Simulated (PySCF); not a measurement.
Unrelated species, one level of theory. Method used: TDDFT B3LYP/def2-SVPD, vertical, gas phase, core orbitals frozen in the response (PySCF). Geometries: PBE0-D3(BJ)/def2-SVP; one conformer of each isolated species. Triplets are in the Tamm–Dancoff approximation.

**Question.** Rank by computed HOMO–LUMO gap, lowest first.
A. `c1cc(C)c(cc1)F`
B. `FC(F)[C@@]12CCC[C@@H]1[C@@H](F)CC2`
C. `CS(=O)(=O)c1ccsc1`
D. `CC#[N]->[Cu][SH]`
E. `C[SiH2]OC1CC1`

**Answer.** D (4.02 eV), C (5.94 eV), A (6.22 eV), E (7.71 eV), B (8.99 eV).

```json
{"SMILES": "CC#[N]->[Cu][SH]", "gap (eV)": "4.02", "S1 (eV)": "3.26", "α (au)": "87.2", "first f ≥ 0.01 (nm)": "349", "HOMO (eV)": "-5.25", "S1 mainly": "H→L (98%)"}
{"SMILES": "CS(=O)(=O)c1ccsc1", "gap (eV)": "5.94", "S1 (eV)": "5.54", "α (au)": "102.3", "first f ≥ 0.01 (nm)": "224", "HOMO (eV)": "-7.50", "S1 mainly": "H→L (75%)"}
{"SMILES": "Cc1ccccc1F", "gap (eV)": "6.22", "S1 (eV)": "5.27", "α (au)": "81.5", "first f ≥ 0.01 (nm)": "235", "HOMO (eV)": "-6.83", "S1 mainly": "H→L (63%)"}
{"SMILES": "C[SiH2]OC1CC1", "gap (eV)": "7.71", "S1 (eV)": "6.82", "α (au)": "77.9", "first f ≥ 0.01 (nm)": "170", "HOMO (eV)": "-7.29", "S1 mainly": "H→L+1 (95%)"}
{"SMILES": "FC(F)[C@@]12CCC[C@@H]1[C@@H](F)CC2", "gap (eV)": "8.99", "S1 (eV)": "8.19", "α (au)": "100.0", "first f ≥ 0.01 (nm)": "146", "HOMO (eV)": "-8.76", "S1 mainly": "H→L (69%)"}
```

H and L stand for HOMO and LUMO.

- `CC#[N]->[Cu][SH]`: for S1 the Löwdin share of copper is 14% in HOMO and 11% in LUMO.
- `CS(=O)(=O)c1ccsc1`: Löwdin shares by element: HOMO carbon 85% or more; LUMO carbon 57% or more, sulfur 23% or more (atoms not listed hold the other 20%).
- `Cc1ccccc1F`: Löwdin shares by element: HOMO carbon 70% or more (atoms not listed hold the other 30%); LUMO carbon 73% or more (atoms not listed hold the other 27%).
- `C[SiH2]OC1CC1`: Löwdin shares by element: HOMO carbon 49% or more, oxygen 34% (atoms not listed hold the other 17%); LUMO silicon 28%, carbon 22% or more, hydrogen 18% or more (atoms not listed hold the other 32%).
- `FC(F)[C@@]12CCC[C@@H]1[C@@H](F)CC2`: Löwdin shares by element: HOMO carbon 33% or more, fluorine 7% or more (atoms not listed hold the other 60%); LUMO carbon 26% or more, hydrogen 9% or more (atoms not listed hold the other 65%).

Run times: 5 timed runs behind this (TDDFT B3LYP/def2-SVPD; inputs of 9 to 25 atoms) took 26 s to 7.2 min of wall time each (median 2.3 min), on 1 to 2 threads of Arm Neoverse V1 or Intel Xeon Platinum 8488C (where recorded). Some hosts were shared with other jobs.
